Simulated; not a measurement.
`C[SiH2]CF` → 2 C• + F• + 7 H• + Si•  (atomization)

Computed with an electronic-structure code on PBE0-D4/def2-TZVP structures; ΔE is electronic, products minus reactants. CBS: MP2 limit from def2 TZ/QZ plus the TZ coupled-cluster correction, frozen cores. This one scheme is used for every species, atoms too. DFT in def2-TZVPP. Open shells (•) are unrestricted, without spin–orbit coupling. Spin–orbit coupling would lower the free atoms: a little for C, F, Si. Each species was taken in one conformer, which may not be the lowest.

| level | ΔE (kJ/mol) |
| --- | --- |
| PBE0-D4 | 3894.7 |
| B2PLYP | 3861.4 |
| PBE | 3923.2 |
| revPBE | 3804.8 |
| BLYP | 3843.3 |
| PBE0 | 3879.9 |
| MP2/def2-TZVPP | 3839.3 |
| MP2/CBS(def2) | 3929.8 |

Problem. What does CCSD(T)/CBS give? (An estimate is asked.)

Solution. The program gave: +3904.1 kJ/mol. The listed levels differ from it by -9.4, -42.7, 19.1, -99.3, -60.8, -24.2, -64.8, 25.7 kJ/mol.

Largest T1 diagnostic among the species: 0.012.

From BLYP to BHLYP (50 % exact exchange), in def2-TZVPP and without D4, ΔE moves by −45.7 kJ/mol: exact exchange takes away binding that semilocal exchange gives to molecules. Leaving LDA and LC-ωPBE aside and taking each functional with its dispersion term where it has one, the values, not all of them listed here, spread over 122.4 kJ/mol, from BHLYP-D4 to PBE-D4. LDA lies +478.3 kJ/mol from PBE without D4, its usual overbinding.

For atomizations the MP2-based limit and the directly extrapolated one differ by several kJ/mol either way, and by 10 to 25 for some Ge, Se and Sn compounds, so smaller differences from it don't rank the levels.

Wall times of runs on species here (11 atoms): PBE-D4/def2-TZVPP single point, 3.5 s; LC-wPBE/def2-TZVPP single point, 3.6 s; PBE0-D4/def2-TZVPP single point, 3.8 s; PBE0-D4/def2-TZVP relaxation, 26 s; PBE0-D4/def2-TZVP vibrational analysis, 3.1 min; CCSD(T)/def2-TZVPP single point, 8.8 min. They ran on 2 threads of Arm Neoverse V1. The hosts were shared, and the program was a development build.
